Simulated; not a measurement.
## Molecular dynamics of C₂H₂SSi

Input:

```yaml
crystal:
  periodic: [false, false, false]
  atoms:
    - { symbol: C, position_ang: [0.038793, 0.120094, -0.655005] }
    - { symbol: C, position_ang: [0.542414, -1.072724, -0.432508] }
    - { symbol: S, position_ang: [0.110036, -0.588959, 1.287561] }
    - { symbol: Si, position_ang: [-1.280836, 1.252033, 0.093403] }
    - { symbol: H, position_ang: [1.156773, -1.958956, -0.794541] }
    - { symbol: H, position_ang: [-0.203714, 2.321964, 0.224599] }
basis:
  gaussian: { orbitals: def2-SVP }
hamiltonian:
  xc: pbe
  dispersion: d4
md:
  timestep: 0.5
  n_steps: 150
  ensemble: nvt_nose_hoover
  temperature: 200.0
  initial_velocities: maxwell_boltzmann
  seed: 849024
  nose_hoover: { tau: 50.0, chain_length: 1 }
  temperature_schedule:
    - { n_steps: 37, end_temperature: 200.0 }
    - { n_steps: 113, end_temperature: 10.0 }
```

Launched with:

```bash
$ dft run input.yaml --threads 1 --pin off --max-ram 2048MiB --backend cpu --events-out ev --progress --plain --runs-dir out
```

It goes on from the last frame of an earlier run, with new velocities.

Output, in part (one step line in 6, the closing report, with atoms numbered from 0):

```
md step     0: t =     0.00 fs  T =   200.0 K (target 200.0 K)  F+E_penalty+E_count = -20797.00014145 eV  E_kin = 0.103408 eV  conserved = -20796.89673346 eV  (29 SCF iters)
md step     6: t =     3.00 fs  T =   203.1 K (target 200.0 K)  F+E_penalty+E_count = -20797.00234462 eV  E_kin = 0.105015 eV  conserved = -20796.89730285 eV  (32 SCF iters)
md step    12: t =     6.00 fs  T =   103.0 K (target 200.0 K)  F+E_penalty+E_count = -20796.95014208 eV  E_kin = 0.053246 eV  conserved = -20796.89687917 eV  (32 SCF iters)
md step    18: t =     9.00 fs  T =    93.7 K (target 200.0 K)  F+E_penalty+E_count = -20796.94504976 eV  E_kin = 0.048436 eV  conserved = -20796.89679176 eV  (30 SCF iters)
md step    24: t =    12.00 fs  T =   168.6 K (target 200.0 K)  F+E_penalty+E_count = -20796.98375720 eV  E_kin = 0.087172 eV  conserved = -20796.89718928 eV  (32 SCF iters)
md step    30: t =    15.00 fs  T =   164.3 K (target 200.0 K)  F+E_penalty+E_count = -20796.98016835 eV  E_kin = 0.084946 eV  conserved = -20796.89659514 eV  (31 SCF iters)
md step    36: t =    18.00 fs  T =   264.5 K (target 200.0 K)  F+E_penalty+E_count = -20797.03162920 eV  E_kin = 0.136741 eV  conserved = -20796.89728376 eV  (32 SCF iters)
md step    42: t =    21.00 fs  T =   230.6 K (target 192.4 K)  F+E_penalty+E_count = -20797.01270788 eV  E_kin = 0.119233 eV  conserved = -20796.89679449 eV  (31 SCF iters)
md step    48: t =    24.00 fs  T =   234.2 K (target 182.3 K)  F+E_penalty+E_count = -20797.01414659 eV  E_kin = 0.121066 eV  conserved = -20796.89711768 eV  (31 SCF iters)
md step    54: t =    27.00 fs  T =   197.1 K (target 172.3 K)  F+E_penalty+E_count = -20796.99465405 eV  E_kin = 0.101931 eV  conserved = -20796.89714401 eV  (31 SCF iters)
md step    60: t =    30.00 fs  T =   125.7 K (target 162.2 K)  F+E_penalty+E_count = -20796.95695667 eV  E_kin = 0.064972 eV  conserved = -20796.89668374 eV  (31 SCF iters)
md step    66: t =    33.00 fs  T =   178.0 K (target 152.1 K)  F+E_penalty+E_count = -20796.98427814 eV  E_kin = 0.092019 eV  conserved = -20796.89723611 eV  (32 SCF iters)
md step    72: t =    36.00 fs  T =   162.0 K (target 142.0 K)  F+E_penalty+E_count = -20796.97515594 eV  E_kin = 0.083771 eV  conserved = -20796.89665327 eV  (31 SCF iters)
md step    78: t =    39.00 fs  T =   236.2 K (target 131.9 K)  F+E_penalty+E_count = -20797.01379889 eV  E_kin = 0.122119 eV  conserved = -20796.89707224 eV  (33 SCF iters)
md step    84: t =    42.00 fs  T =   278.3 K (target 121.8 K)  F+E_penalty+E_count = -20797.03589767 eV  E_kin = 0.143882 eV  conserved = -20796.89688404 eV  (32 SCF iters)
md step    90: t =    45.00 fs  T =   315.8 K (target 111.7 K)  F+E_penalty+E_count = -20797.05772701 eV  E_kin = 0.163299 eV  conserved = -20796.89698129 eV  (32 SCF iters)
md step    96: t =    48.00 fs  T =   315.9 K (target 101.6 K)  F+E_penalty+E_count = -20797.06219324 eV  E_kin = 0.163307 eV  conserved = -20796.89723901 eV  (32 SCF iters)
md step   102: t =    51.00 fs  T =   246.1 K (target 91.5 K)  F+E_penalty+E_count = -20797.03169648 eV  E_kin = 0.127231 eV  conserved = -20796.89675000 eV  (33 SCF iters)
md step   108: t =    54.00 fs  T =   241.7 K (target 81.5 K)  F+E_penalty+E_count = -20797.03699844 eV  E_kin = 0.124964 eV  conserved = -20796.89730130 eV  (32 SCF iters)
md step   114: t =    57.00 fs  T =   144.7 K (target 71.4 K)  F+E_penalty+E_count = -20796.99252138 eV  E_kin = 0.074822 eV  conserved = -20796.89674703 eV  (29 SCF iters)
md step   120: t =    60.00 fs  T =   163.7 K (target 61.3 K)  F+E_penalty+E_count = -20797.00923601 eV  E_kin = 0.084635 eV  conserved = -20796.89703072 eV  (33 SCF iters)
md step   126: t =    63.00 fs  T =   177.2 K (target 51.2 K)  F+E_penalty+E_count = -20797.02348104 eV  E_kin = 0.091599 eV  conserved = -20796.89708020 eV  (32 SCF iters)
md step   132: t =    66.00 fs  T =   162.3 K (target 41.1 K)  F+E_penalty+E_count = -20797.02553803 eV  E_kin = 0.083925 eV  conserved = -20796.89680616 eV  (29 SCF iters)
md step   138: t =    69.00 fs  T =   228.5 K (target 31.0 K)  F+E_penalty+E_count = -20797.07342949 eV  E_kin = 0.118148 eV  conserved = -20796.89736294 eV  (33 SCF iters)
md step   144: t =    72.00 fs  T =   183.7 K (target 20.9 K)  F+E_penalty+E_count = -20797.06850592 eV  E_kin = 0.094955 eV  conserved = -20796.89695509 eV  (32 SCF iters)
md step   150: t =    75.00 fs  T =   170.3 K (target 10.8 K)  F+E_penalty+E_count = -20797.08486711 eV  E_kin = 0.088035 eV  conserved = -20796.89729011 eV  (29 SCF iters)
Total energy: -20797.08489540 eV, -764.2787731356 hartree
Atom 0 at     0.098722     0.130631    -0.719406 Å, force     0.499002    -0.496212     0.126726 eV/Å
Atom 1 at     0.517806    -1.089961    -0.411883 Å, force    -0.455403     0.899264    -0.251239 eV/Å
Atom 2 at     0.060081    -0.498840     1.237127 Å, force     0.175878    -0.212206     0.523944 eV/Å
Atom 3 at    -1.225462     1.154996     0.152427 Å, force    -0.177835     0.447719     0.003762 eV/Å
Atom 4 at     0.889974    -2.056789    -0.732665 Å, force     0.102755    -0.278526    -0.153269 eV/Å
Atom 5 at    -0.311792     2.337000     0.643885 Å, force    -0.144396    -0.360039    -0.249924 eV/Å
Dipole moment:     0.146557    -0.314844    -0.092212 e Å
```

The run went to its last step. The conserved energy stayed within 0.11 meV per atom of its start (net change -0.093 meV per atom), so the integration is sound. The schedule's set-point averaged 73 K over the second half and the system 222 K, so it lags behind the ramp. A run of 0.075 ps of so small a system gives no equilibrium averages.

The same pairs are bonded in the first frame and the last. Pairs count as bonded within 1.25 times the sum of covalent radii (0.12 Å more for H–H).

Last frame:

```xyz
6
Properties=species:S:1:pos:R:3
C 0.099 0.131 -0.719
C 0.518 -1.090 -0.412
S 0.060 -0.499 1.237
Si -1.226 1.155 0.152
H 0.890 -2.057 -0.733
H -0.312 2.337 0.644
```

Run time: 4.5 min on 1 thread of Arm Neoverse V2, with other jobs on the host, peak memory 0.12 GiB.
